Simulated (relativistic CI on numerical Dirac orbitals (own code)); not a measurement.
**Electric-dipole transitions in Db LXVII**

Calculated at this level of theory: Dirac-Coulomb-Breit CI, separate exchange-only KLI orbitals for each configuration, QED by a radiative potential, unscaled Slater integrals (own radial code, finite nucleus).

Configuration list (outside the closed core [Ar] 3d10): 4s2 4p6 4d3, 4s2 4p6 4d2 4f, 4s2 4p5 4d4, 4s2 4p5 4d3 4f, 4s 4p6 4d4, 4s 4p6 4d3 4f, 4s2 4p6 4d 4f 5s, 4s2 4p6 4d2 5s, 4s2 4p6 4d2 5p, 4s2 4p5 4d3 5s, 4s2 4p6 4d2 5f, 4p6 4d4 4f, 4s2 4p6 4d 5s 5p, 4s 4p6 4d2 4f 5s, 4s2 4p6 4d2 6s, 4s2 4p6 4d2 6p, 4s2 4p6 4d2 6f, 4s2 4p6 4d2 7p, 4s2 4p6 4d 4f2, 4s2 4p6 4f3, 4s2 4p5 4d 4f3, 4s 4p6 4d 4f3, 4s2 4p6 4f2 5s, 4p6 4d5, 4p5 4d6, 4p5 4d5 4f, 4s2 4p6 4d 5s2, 4s2 4p6 4f 5s2, 4s2 4p5 4d 4f 5s2, 4s 4p6 4d 4f 5s2. Double excitations out of closed p, d and f shells are left out; levels of such configurations are missing from the list, as are those of other unlisted configurations, and high levels can miss mixing partners. These lack a partner that the ground configuration has and come out too high: 4s2 4p6 4d2 5p, 4s2 4p5 4d3 5s, 4s2 4p6 4d2 5f, 4s2 4p6 4d2 6s, 4s2 4p6 4d2 6p.

| λ vac (nm) | Lower | Upper | A (s⁻¹) | E lower (eV) | E upper (eV) |
| --- | --- | --- | --- | --- | --- |
| 2.5048 | 4s2 4p6 4d3 2D_3/2 [1] | 4s2 4p6 4d2 4f 2F°_5/2 [46] | 9.08e+12 | 0.000 | 494.980 |
| 2.5111 | 4s2 4p6 4d3 4F_5/2 [2] | 4s2 4p6 4d2 4f 4G°_5/2 [118] | 5.41e+12 | 109.553 | 603.299 |
| 2.5117 | 4s2 4p6 4d3 4F_5/2 [2] | 4s2 4p6 4d2 4f 2G°_7/2 [117] | 3.25e+12 | 109.553 | 603.187 |
| 2.5179 | 4s2 4p6 4d3 4P_3/2 [3] | 4s2 4p6 4d2 4f 4D°_3/2 [122] | 4.83e+12 | 113.099 | 605.504 |
| 2.5225 | 4s2 4p6 4d3 2H_9/2 [4] | 4s2 4p6 4d2 4f 2H°_9/2 [125] | 1.85e+12 | 116.278 | 607.797 |
| 2.5252 | 4s2 4p6 4d3 2G_7/2 [5] | 4s2 4p6 4d2 4f 2H°_9/2 [125] | 3.33e+12 | 116.810 | 607.797 |
| 2.5293 | 4s2 4p6 4d3 4P_3/2 [3] | 4s2 4p6 4d2 4f 4G°_5/2 [118] | 3.33e+12 | 113.099 | 603.299 |
| 2.5298 | 4s2 4p6 4d3 2D_3/2 [1] | 4s2 4p6 4d2 4f 2D°_3/2 [45] | 6.90e+12 | 0.000 | 490.097 |
| 2.5491 | 4s2 4p6 4d3 2G_7/2 [5] | 4s2 4p6 4d2 4f 2G°_7/2 [117] | 4.12e+12 | 116.810 | 603.187 |
| 2.5492 | 4s2 4p6 4d3 2H_9/2 [4] | 4s2 4p6 4d2 4f 2H°_11/2 [116] | 2.70e+12 | 116.278 | 602.647 |
| 2.5583 | 4s2 4p6 4d3 4F_7/2 [8] | 4s2 4p6 4d2 4f 2F°_7/2 [188] | 2.96e+12 | 224.905 | 709.542 |
| 2.5621 | 4s2 4p6 4d3 2H_9/2 [4] | 4s2 4p6 4d2 4f 2I°_11/2 [114] | 3.73e+12 | 116.278 | 600.193 |
| 2.5653 | 4s2 4p6 4d3 2D_5/2 [7] | 4s2 4p6 4d2 4f 2P°_3/2 [136] | 6.18e+12 | 133.232 | 616.543 |
| 2.5718 | 4s2 4p6 4d3 2D_5/2 [7] | 4s2 4p6 4d2 4f 2D°_5/2 [134] | 6.10e+12 | 133.232 | 615.327 |
| 2.5771 | 4s2 4p6 4d3 4F_7/2 [8] | 4s2 4p6 4d2 4f 4G°_9/2 [185] | 2.65e+12 | 224.905 | 705.998 |
| 2.5968 | 4s2 4p6 4d3 4F_9/2 [9] | 4s2 4p6 4d2 4f 4G°_9/2 [185] | 3.54e+12 | 228.543 | 705.998 |
| 2.5994 | 4s2 4p6 4d3 4F_9/2 [9] | 4s2 4p6 4d2 4f 2H°_11/2 [184] | 2.93e+12 | 228.543 | 705.518 |
| 2.6176 | 4s2 4p6 4d3 4F_5/2 [2] | 4s2 4p6 4d2 4f 4D°_3/2 [104] | 3.34e+12 | 109.553 | 583.212 |
| 2.6252 | 4s2 4p6 4d3 4F_5/2 [2] | 4s2 4p6 4d2 4f 2G°_7/2 [103] | 1.74e+12 | 109.553 | 581.841 |
| 2.6333 | 4s2 4p6 4d3 2H_11/2 [13] | 4s2 4p6 4d2 4f 2H°_11/2 [184] | 3.15e+12 | 234.689 | 705.518 |
| 2.6345 | 4s2 4p6 4d3 2F_7/2 [14] | 4s2 4p6 4d2 4f 2G°_9/2 [190] | 4.01e+12 | 240.337 | 710.955 |
| 2.6414 | 4s2 4p5 4d4 2H°_11/2 [26] | 4s2 4p5 4d3 4f 4H_13/2 [336] | 3.98e+12 | 402.369 | 871.759 |
| 2.6474 | 4s2 4p6 4d3 2H_11/2 [13] | 4s2 4p6 4d2 4f 2I°_13/2 [183] | 3.18e+12 | 234.689 | 703.013 |
| 2.6535 | 4s2 4p6 4d3 2H_9/2 [4] | 4s2 4p6 4d2 4f 2G°_9/2 [105] | 2.84e+12 | 116.278 | 583.531 |
| 2.7457 | 4s2 4p6 4d3 2G_9/2 [18] | 4s2 4p5 4d4 2F°_7/2 [246] | 4.48e+12 | 344.113 | 795.674 |
| 2.7724 | 4s2 4p6 4d3 2H_11/2 [13] | 4s2 4p5 4d4 2G°_9/2 [179] | 3.94e+12 | 234.689 | 681.895 |
| 2.7872 | 4s2 4p6 4d3 4F_9/2 [9] | 4s2 4p5 4d4 4D°_7/2 [176] | 3.29e+12 | 228.543 | 673.372 |
| 2.8240 | 4s2 4p6 4d3 2H_9/2 [4] | 4s2 4p5 4d4 2F°_7/2 [92] | 1.95e+12 | 116.278 | 555.318 |
| 2.8618 | 4s2 4p6 4d3 2G_9/2 [18] | 4s2 4p5 4d4 4F°_9/2 [234] | 3.86e+12 | 344.113 | 777.356 |
| 2.8850 | 4s2 4p6 4d3 2H_11/2 [13] | 4s2 4p5 4d4 2H°_11/2 [170] | 2.13e+12 | 234.689 | 664.445 |

Terms are leading LS components. Brackets give the number of a level in order of energy, since labels repeat. The list gives strong lines, with weight on those to low levels, without lines whose two gauges differ by over a factor of 2.5, among the lowest 400 of 9109 levels, so that lines to higher ones, which can be the strongest, are missing. Levels whose partners in the same complex of configurations lie outside the list can be far off, and so can their lines. Rates are taken at the computed energies, electric ones in the length gauge.

At this charge energies of transitions that change n are usually good to better than 1 %, and those within a shell (Δn = 0) to a few per cent.

LS names give the leading component of a level, which can be under half, so a name can repeat, a term be missing and a line seem to break the LS rules.

The run behind this took 21 s of wall time on one thread of Arm Neoverse N1. The host was shared with other jobs, which can slow a run.
